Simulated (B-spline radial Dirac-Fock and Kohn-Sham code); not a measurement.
## X-ray lines that fill the 3d5/2 vacancy in Rn⁺

System: radon as Rn⁺ in the configuration [Xe] 4f14 5d10 6s1 6p6 (not the ground configuration).

The run's input, task.json:

```json
{"items": [{
  "Z": 86,
  "q": 1,
  "cfg": [[1, 0, 2], [2, 0, 2], [2, 1, 6], [3, 0, 2], [3, 1, 6], [3, 2, 10], [4, 0, 2], [4, 1, 6], [4, 2, 10], [4, 3, 14], [5, 0, 2], [5, 1, 6], [5, 2, 10], [6, 0, 1], [6, 1, 6]],
  "A": 222,
  "rrms": 5.6915,
  "do": ["binding", "quiet", "decay"],
  "holes": ["K", "L1", "L2", "L3", "M1", "M2", "M3", "M4", "M5", "N1", "N2", "N3", "N4", "N5", "N6", "N7"]
}]}
```

Launch: `python xray_run.py task.json out`

Calculated with a B-spline atomic structure program, using independent-particle rates on relativistic LDA orbitals of the hole state (multipoles up to L = 3, Coulomb Auger matrix elements, transition energies from Dirac-Fock).

```csv
line,multipole,energy (eV),width (meV),share (%)
Mζ1 (M5-N3),E1,2089.1,3.10,2.92
Mα2 (M5-N6),E1,2656.7,4.97,4.68
Mα1 (M5-N7),E1,2663.5,97.3,91.7
M5-O3,E1,2757.5,0.645,0.608
M5-P3,E1,2886.9,0.0918,0.0865
```

The listed lines hold 100.0 % of the radiative rate. The radiative width is 0.106 eV in the length form and 0.107 eV in the velocity form; the two differ because the transition energies are not eigenvalue differences of the potential that gave the orbitals.
